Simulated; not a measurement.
Species: U3+. Configuration: [Rn] 5f2.5 7s0.5 (fractional occupations, a model configuration).

All-electron calculation, scalar-relativistic Kohn-Sham, PBE, spin-polarised, spherical densities, finite nucleus; open shells are filled with parallel spins first (spin-orbit coupling, left out, can overturn this in heavy ions); Fermi nuclear charge, rms radius 5.8571 fm. Program: a radial shooting solver on a logarithmic mesh with Libxc functionals.

Energy parts (hartree):
total: -27959.9904
kinetic: 32835.5298
electron-nucleus: -70649.1042
Hartree: 10324.4539
exchange-correlation: -470.8699

Orbitals (lengths in bohr, moments of r in powers of bohr; <r^-3> diverges for s and p1/2):
orbital	occ.	eigenvalue (hartree)	<r^2>	<r^-3>
1s up	1	-4260.925	0.0002620	-
1s down	1	-4260.924	0.0002620	-
2s up	1	-797.5807	0.003913	-
2s down	1	-797.5805	0.003913	-
2p up	3	-663.3151	0.003496	47490
2p down	3	-663.3149	0.003496	47490
3s up	1	-202.1187	0.02506	-
3s down	1	-202.1101	0.02506	-
3p up	3	-164.8198	0.02685	11520
3p down	3	-164.8108	0.02685	11520
3d up	5	-132.3299	0.02236	1281
3d down	5	-132.3230	0.02236	1281
4s up	1	-52.22195	0.1157	-
4s down	1	-52.21617	0.1157	-
4p up	3	-40.02851	0.1350	3027
4p down	3	-40.02368	0.1350	3027
4d up	5	-27.71565	0.1474	306.7
4d down	5	-27.71039	0.1474	306.7
4f up	7	-14.66659	0.1472	68.45
4f down	7	-14.65821	0.1472	68.45
5s up	1	-12.35529	0.4979	-
5s down	1	-12.32625	0.4967	-
5p up	3	-8.59041	0.6334	713.3
5p down	3	-8.55099	0.6313	716.9
5d up	5	-4.61342	0.8838	58.81
5d down	5	-4.56242	0.8805	59.23
6s up	1	-2.70254	2.358	-
6s down	1	-2.64568	2.373	-
6p up	3	-1.76859	3.459	123.6
6p down	3	-1.72122	3.493	121.3
5f up	2.5	-1.06667	2.253	5.979
5f down	0	-1.01017	2.298	5.944
7s up	0.5	-0.84860	11.60	-
7s down	0	-0.81605	11.53	-

The highest occupied level is 7s up at -23.092 eV. The configuration is held as typed, so some empty levels lie below it. Summed over all electrons, <r^2> = 55.67 bohr^2, which gives a Langevin (diamagnetic) susceptibility term of -44.1 x 10^-6 cm^3/mol. The spin density at the nucleus is 131.1 e/bohr^3 (1s 0.5, 2s -0.5, 3s -5.2, 4s 5.2, 5s -24.0, 6s 15.3, 7s 140.0). Spin moment in Bohr magnetons: 3. The density falls to 0.001 e/bohr^3 at r = 3.93 bohr.

Time and hardware: the calculation behind this needed 0.25 s of wall time on one thread (processor not recorded).
